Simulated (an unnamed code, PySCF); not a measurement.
C2H6GeO, SMILES C=[CH][GeH2][OH]. Atoms are numbered in the order given.

```xyz
10

Ge     0.3206    -0.2411    -0.3482
O      1.7368    -0.1907     0.7406
C     -1.0963     0.9335     0.2600
C     -2.2311     0.4597     0.7832
H     -0.1585    -1.6969    -0.2704
H      0.7718     0.1509    -1.7737
H      2.1884     0.6593     0.7271
H     -0.9694     2.0199     0.1690
H     -2.4099    -0.6159     0.8971
H     -3.0371     1.1199     1.1238
```
Charge 0, spin multiplicity 1.

Geometry: PBE0-D3(BJ)/def2-SVP. One conformer was computed; it need not be the lowest.

Two levels are set side by side: PBE-D3(BJ)/def2-SVP (unnamed code) and PBE0-D3(BJ)/def2-SVP (unnamed code). Each level has its own optimised geometry; the coordinates shown are those of the second. Frequencies come from the Hessian of PySCF at each geometry. Differences are taken from unrounded values.

```
quantity                            PBE0-D3(BJ)  PBE-D3(BJ)  PBE-D3(BJ) minus PBE0-D3(BJ)
----------------------------------  -----------  ----------  ----------------------------
mean bond length (Å)                      1.377       1.389                         0.012
bond Ge1–O2 (Å)                           1.787       1.809                         0.022
bond Ge1–C3 (Å)                           1.938       1.952                         0.014
bond C3–C4 (Å)                            1.336       1.346                         0.010
bond Ge1–H5 (Å)                           1.535       1.547                         0.012
bond Ge1–H6 (Å)                           1.546       1.560                         0.014
bond O2–H7 (Å)                            0.963       0.975                         0.012
bond C3–H8 (Å)                            1.098       1.106                         0.008
bond C4–H9 (Å)                            1.096       1.104                         0.008
bond C4–H10 (Å)                           1.096       1.104                         0.008
highest harmonic wavenumber (cm⁻¹)         3912        3734                          -179
mean harmonic wavenumber (cm⁻¹)            1311        1264                           -47
zero-point energy (kcal/mol)              44.97       43.37                         -1.61
```

GGA bonds tend to be longer and softer than those of functionals with exact exchange. Differences between two approximate levels are no errors against the true value.
